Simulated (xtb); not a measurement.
xtb input (GFN1-xTB):

```bash
xtb mol.xyz --gfn 1 --sp --chrg 0 --uhf 0
```
mol.xyz:
```
3

Sn     0.01114602    -0.00128202     0.95658782
Br     0.97803194     1.68007376    -0.69251525
Br    -0.99395483    -1.67824230    -0.67403877
```

End of the output:

```
         :::::::::::::::::::::::::::::::::::::::::::::::::::::
         ::                     SUMMARY                     ::
         :::::::::::::::::::::::::::::::::::::::::::::::::::::
         :: total energy             -10.355641491619 Eh    ::
         :: gradient norm              0.012173494704 Eh/a0 ::
         :: HOMO-LUMO gap              3.340319867683 eV    ::
         ::.................................................::
         :: SCC energy               -10.363400703339 Eh    ::
         :: -> electrostatic           0.010815340639 Eh    ::
         :: repulsion energy           0.009057386280 Eh    ::
         :: dispersion energy         -0.001298174560 Eh    ::
         :: halogen bond corr.         0.000000000000 Eh    ::
         :: add. restraining           0.000000000000 Eh    ::
         :: total charge               0.000000000000 e     ::
         :::::::::::::::::::::::::::::::::::::::::::::::::::::

           -------------------------------------------------
          |                Property Printout                |
           -------------------------------------------------

    * Orbital Energies and Occupations

         #    Occupation            Energy/Eh            Energy/eV
      -------------------------------------------------------------
         1        2.0000           -0.9330335             -25.3891
         2        2.0000           -0.6726200             -18.3029
         3        2.0000           -0.6676758             -18.1684
         4        2.0000           -0.4469375             -12.1618
         5        2.0000           -0.4328160             -11.7775
         6        2.0000           -0.4254765             -11.5778
         7        2.0000           -0.4140952             -11.2681
         8        2.0000           -0.4081589             -11.1066
         9        2.0000           -0.4058036             -11.0425 (HOMO)
        10                         -0.2830491              -7.7022 (LUMO)
        11                         -0.2111632              -5.7460
        12                         -0.2065707              -5.6211
        13                         -0.0960524              -2.6137
        14                         -0.0945491              -2.5728
        15                         -0.0911364              -2.4799
Note: The following floating-point exceptions are signalling: IEEE_DENORMAL
normal termination of xtb
        16                         -0.0679313              -1.8485
        17                         -0.0610373              -1.6609
        18                         -0.0565870              -1.5398
        19                         -0.0565770              -1.5395
        20                         -0.0517051              -1.4070
       ...                                ...                  ...
        27                          0.6683100              18.1856
      -------------------------------------------------------------
                  HL-Gap            0.1227545 Eh            3.3403 eV
             Fermi-level           -0.3444264 Eh           -9.3723 eV

  Mulliken/CM5 charges         n(s)   n(p)   n(d)
     1Sn    0.30151  0.28453   2.026  1.368  0.304
     2Br   -0.15076 -0.14226   1.951  5.214 -0.014
     3Br   -0.15076 -0.14226   1.951  5.214 -0.014

Wiberg/Mayer (AO) data.
largest (>0.10) Wiberg bond orders for each atom

 ---------------------------------------------------------------------------
     #   Z sym  total        # sym  WBO       # sym  WBO       # sym  WBO
 ---------------------------------------------------------------------------
     1  50 Sn   2.513 --     2 Br   1.256     3 Br   1.256
     2  35 Br   1.313 --     1 Sn   1.256
     3  35 Br   1.313 --     1 Sn   1.256
 ---------------------------------------------------------------------------

Topologies differ in total number of bonds
Writing topology from bond orders to xtbtopo.mol

 dipole moment from electron density (au)
     X       Y       Z
   0.0272  -0.0031   2.3374  total (Debye):    5.942

           -------------------------------------------------
          | TOTAL ENERGY              -10.355641491619 Eh   |
          | GRADIENT NORM               0.012173494704 Eh/α |
          | HOMO-LUMO GAP               3.340319867683 eV   |
           -------------------------------------------------

------------------------------------------------------------------------
------------------------------------------------------------------------
 total:
 SCF:
```
